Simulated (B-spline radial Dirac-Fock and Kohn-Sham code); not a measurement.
Pa⁵²⁺: scattering cross sections and density moments

System: protactinium as Pa⁵²⁺ in the configuration [Kr] 4d3.

Model: configuration-average Dirac-Fock orbitals. Program: a radial atomic solver.

* Sum of ⟨r⟩: 6.437 bohr
* Sum of ⟨r²⟩: 1.654 bohr²
* Sum of ⟨1/r⟩: 670.67 per bohr
* Langevin diamagnetic susceptibility: -1.31 × 10⁻⁶ cm³/mol
* Lamb shielding (α²/3)Σ⟨1/r⟩: 11900 ppm

Coherent scattering is the Thomson cross section weighted by f₀², without anomalous dispersion; incoherent scattering is Klein-Nishina weighted by S. The Lamb formula is the non-relativistic shielding expression. Electron correlation is left out. A dash stands where the photon energy is too low for the impulse approximation behind that column.

```csv
hν (keV),coherent (b),incoherent (b),incoherent per electron (b)
2,1004,–,–
5,962.8,–,–
8.0478,893.7,–,–
17.4793,626.7,4.246,0.109
20,563.9,4.979,0.128
30,382.5,7.414,0.190
200,23.15,13.24,0.340
500,4.441,10.61,0.272
```

Incoherent scattering overtakes coherent scattering between 200 and 500 keV.

Values without a named source are computed, but for edge energies of neutral atoms, which are taken from tables.
